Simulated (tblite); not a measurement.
C5H10NOPSi.
SMILES with atom numbers: `[CH3:1][N:2]([CH3:3])[c:4]1[o:5][cH:6][c:7]([SiH3:8])[p:9]1` (hydrogens: H10, H11, H12 on C1; H13, H14, H15 on C3; H16 on C6; H17, H18, H19 on Si8)

Computed with GFN2-xTB (tblite), gas phase: L-BFGS steps from a force-field or distance-geometry start until the largest atomic force falls under 0.01 eV/Å.

Step 20: E = -735.2417 eV
```
atom  x, y, z in Å  |  force x, y, z in eV/Å
C1     -2.5502    0.6358   -0.8631   -0.014  -0.027   0.058
N2     -1.8338    0.0693    0.2706   -0.092  -0.058  -0.069
C3     -2.3402   -1.2319    0.6597    0.011   0.032  -0.064
C4     -0.4444    0.1326    0.1843   -0.104   0.032   0.043
O5      0.0843    1.3267    0.5023   -0.043   0.137   0.083
C6      1.4204    1.2800    0.5042    0.077   0.032   0.025
C7      1.9976    0.1034    0.1607   -0.141  -0.085   0.012
Si8     3.8482   -0.2180    0.1126   -0.209   0.143   0.063
P9      0.7113   -1.0876   -0.1957    0.133  -0.106   0.088
H10    -2.4808   -0.0137   -1.7520    0.087   0.127   0.058
H11    -2.1417    1.6221   -1.0896   -0.059  -0.134   0.004
H12    -3.6065    0.7294   -0.6029    0.095   0.076   0.047
H13    -2.2236   -1.9727   -0.1463    0.047  -0.039   0.150
H14    -3.4013   -1.1378    0.8959    0.036   0.037  -0.044
H15    -1.8169   -1.5607    1.5614   -0.007  -0.034  -0.217
H16     1.9137    2.1804    0.8306   -0.047   0.031  -0.137
H17     4.0658   -1.3727   -0.7378    0.100  -0.168  -0.122
H18     4.3241   -0.4648    1.4733    0.043  -0.017   0.034
H19     4.4643    0.9895   -0.4359    0.088   0.020  -0.013
```

Step 21: E = -735.2515 eV
```
atom  x, y, z in Å  |  force x, y, z in eV/Å
C1     -2.5432    0.6400   -0.8523   -0.043  -0.031   0.010
N2     -1.8323    0.0713    0.2828   -0.181  -0.015   0.019
C3     -2.3381   -1.2349    0.6538   -0.026  -0.015  -0.060
C4     -0.4451    0.1392    0.2048   -0.133   0.001   0.000
O5      0.0837    1.3386    0.5035    0.001   0.037   0.039
C6      1.4208    1.2842    0.4919    0.077  -0.015   0.013
C7      1.9862    0.0983    0.1588   -0.076  -0.050   0.024
Si8     3.8375   -0.2162    0.1125   -0.160   0.084   0.035
P9      0.6965   -1.0960   -0.1721    0.170   0.016   0.133
H10    -2.4672   -0.0184   -1.7322    0.072   0.124  -0.014
H11    -2.1372    1.6246   -1.0893   -0.016  -0.135   0.039
H12    -3.6021    0.7384   -0.6054    0.093   0.055   0.089
H13    -2.2213   -1.9645   -0.1615    0.074  -0.050   0.114
H14    -3.4011   -1.1505    0.8846    0.027   0.075  -0.028
H15    -1.8216   -1.5843    1.5516    0.014   0.015  -0.212
H16     1.9291    2.1844    0.7959   -0.081   0.025  -0.126
H17     4.0740   -1.3724   -0.7344    0.076  -0.131  -0.107
H18     4.3160   -0.4647    1.4718    0.036  -0.012   0.046
H19     4.4555    0.9921   -0.4324    0.076   0.022  -0.015
```

Step 22: E = -735.2585 eV
```
atom  x, y, z in Å  |  force x, y, z in eV/Å
C1     -2.5385    0.6423   -0.8435   -0.047  -0.024  -0.024
N2     -1.8336    0.0733    0.2933   -0.162   0.018   0.074
C3     -2.3375   -1.2367    0.6482   -0.052  -0.041  -0.047
C4     -0.4472    0.1439    0.2198   -0.106  -0.024  -0.017
O5      0.0836    1.3472    0.5038    0.017  -0.060   0.000
C6      1.4217    1.2868    0.4824    0.011  -0.024   0.007
C7      1.9766    0.0937    0.1577    0.021  -0.006   0.037
Si8     3.8272   -0.2144    0.1126   -0.044  -0.011  -0.011
P9      0.6877   -1.1022   -0.1523    0.103   0.095   0.158
H10    -2.4547   -0.0204   -1.7169    0.042   0.092  -0.082
H11    -2.1337    1.6236   -1.0881    0.032  -0.081   0.059
H12    -3.5972    0.7461   -0.6048    0.044   0.034   0.107
H13    -2.2173   -1.9582   -0.1716    0.080  -0.069   0.047
H14    -3.4008   -1.1581    0.8756   -0.001   0.084  -0.015
H15    -1.8250   -1.6017    1.5401    0.044   0.038  -0.150
H16     1.9381    2.1881    0.7680   -0.087   0.023  -0.113
H17     4.0811   -1.3745   -0.7341    0.040  -0.040  -0.048
H18     4.3103   -0.4644    1.4720    0.015  -0.004   0.023
H19     4.4495    0.9948   -0.4297    0.049   0.001  -0.006
```

Step 23: E = -735.2636 eV
```
atom  x, y, z in Å  |  force x, y, z in eV/Å
C1     -2.5360    0.6431   -0.8372   -0.030  -0.013  -0.033
N2     -1.8375    0.0757    0.3029   -0.083   0.026   0.079
C3     -2.3385   -1.2383    0.6435   -0.053  -0.042  -0.038
C4     -0.4509    0.1467    0.2299   -0.044  -0.034  -0.009
O5      0.0841    1.3519    0.5032   -0.002  -0.108  -0.021
C6      1.4226    1.2882    0.4752   -0.057  -0.030  -0.001
C7      1.9709    0.0903    0.1573    0.078   0.046   0.052
Si8     3.8197   -0.2138    0.1126    0.077  -0.078  -0.041
P9      0.6833   -1.1053   -0.1353    0.005   0.096   0.156
H10    -2.4443   -0.0207   -1.7072    0.007   0.059  -0.116
H11    -2.1299    1.6208   -1.0857    0.064  -0.012   0.065
H12    -3.5933    0.7519   -0.6021   -0.013   0.017   0.097
H13    -2.2122   -1.9534   -0.1792    0.064  -0.076  -0.009
H14    -3.4013   -1.1620    0.8690   -0.029   0.067  -0.009
H15    -1.8266   -1.6135    1.5290    0.065   0.040  -0.071
H16     1.9423    2.1912    0.7462   -0.078   0.033  -0.099
H17     4.0863   -1.3768   -0.7351    0.011   0.035   0.003
H18     4.3062   -0.4639    1.4732   -0.004   0.003  -0.010
H19     4.4453    0.9973   -0.4277    0.024  -0.029   0.005
```

Task: Estimate the geometry and energy of step 24. (The exact step hangs on the optimiser's Hessian estimate; all steps are aligned on step 23, rigid shifts and turns removed.)

Result: E = -735.2683 eV, largest force 0.197 eV/Å
```
atom  x, y, z in Å  |  force x, y, z in eV/Å
C1     -2.5348    0.6437   -0.8324   -0.006   0.003  -0.024
N2     -1.8432    0.0778    0.3123    0.010   0.021   0.046
C3     -2.3406   -1.2406    0.6388   -0.035  -0.027  -0.023
C4     -0.4556    0.1488    0.2391    0.019  -0.040   0.010
O5      0.0845    1.3544    0.5027   -0.037  -0.102  -0.033
C6      1.4230    1.2889    0.4687   -0.103  -0.004  -0.002
C7      1.9678    0.0881    0.1579    0.102   0.064   0.058
Si8     3.8151   -0.2144    0.1121    0.159  -0.105  -0.049
P9      0.6798   -1.1063   -0.1170   -0.070   0.038   0.134
H10    -2.4351   -0.0196   -1.7012   -0.030   0.034  -0.117
H11    -2.1249    1.6179   -1.0821    0.078   0.046   0.068
H12    -3.5905    0.7575   -0.5980   -0.052   0.003   0.066
H13    -2.2063   -1.9504   -0.1861    0.036  -0.068  -0.054
H14    -3.4030   -1.1647    0.8633   -0.045   0.033  -0.008
H15    -1.8266   -1.6234    1.5177    0.067   0.036   0.004
H16     1.9451    2.1946    0.7247   -0.077   0.040  -0.086
H17     4.0911   -1.3783   -0.7358   -0.008   0.073   0.029
H18     4.3023   -0.4636    1.4741   -0.014   0.005  -0.032
H19     4.4420    0.9990   -0.4262    0.006  -0.052   0.013
```

The energy changes by -0.0047 eV. The first-order estimate −F·Δx gives -0.0063 eV and the mean of the old and new forces, exact on a quadratic surface, -0.0047 eV. The step makes an angle of 70° with the force vector and moves no atom by more than 0.022 Å.

The cost below is that of the whole relaxation. The run took 1.8 s of wall time on one thread of an Arm Neoverse N1, no GPU, shared host with 64 logical CPUs at a one-minute load of 57.
